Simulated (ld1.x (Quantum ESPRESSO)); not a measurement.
**Pseudopotential generation for boron: PAW, PBE, scalar-relativistic.**

B, PAW, made with ld1.x (Quantum ESPRESSO) 7.5 (PBE, scalar-relativistic). Core [He], reference 2s1.75 2p1.25. Waves: 2s (bound): rcut 1.20, rcutus 1.25 bohr; 2s channel at -0.35 Ry: rcut 1.20, rcutus 1.25 bohr; 2p (bound): rcut 2.60, rcutus 2.90 bohr; 2p channel at 1.45 Ry: rcut 2.60, rcutus 2.90 bohr. Local part: all-electron potential smoothed inside 2.50 bohr (lloc = -1). Core correction: a·sin(br)/r model core inside 0.70 bohr. Augmentation charge: GAUSS, radius 0.85 bohr.

All-electron outer shells of the reference configuration (PBE, scalar-relativistic, ld1.x):

| shell | level (eV) | outermost node (bohr) | outermost maximum (bohr) |
| --- | --- | --- | --- |
| 1s | -180.89 | – | 0.21 |
| 2s | -9.57 | 0.46 | 1.52 |
| 2p | -3.73 | – | 1.57 |

Q: Does the generator finish with these settings?

A: Yes, a potential is produced and its reference levels are reproduced.

Q: Estimate the cutoffs (Ry, on a coarse ladder) from which the occupation-weighted sum of valence levels, in a spherical-Bessel basis at the reference potential, stays within 10 and 1 mRy of its value at 400 Ry.

A: 18 Ry and 25 Ry.

Q: Does the potential have ghost states?

A: No extra level below or beside the all-electron valence levels (s, p, d, f tested).

Q: Is the overlap operator S = 1 + Σ q|β⟩⟨β| positive definite (Bessel basis up to 400 Ry)?

A: Yes: its lowest eigenvalue is 0.60 (s channel).

Q: Which valence shell sets the plane-wave cutoff?

A: 2s: its level needs 21 Ry to come within 1 mRy, against 8 Ry for 2p.

Its largest configuration-test error is +1.3 meV (2s2 2p1). Test run stopped at test 2 of 7 (negative rho).

Time and hardware: the calculation behind this took 1.2 s on one thread (processor not recorded).
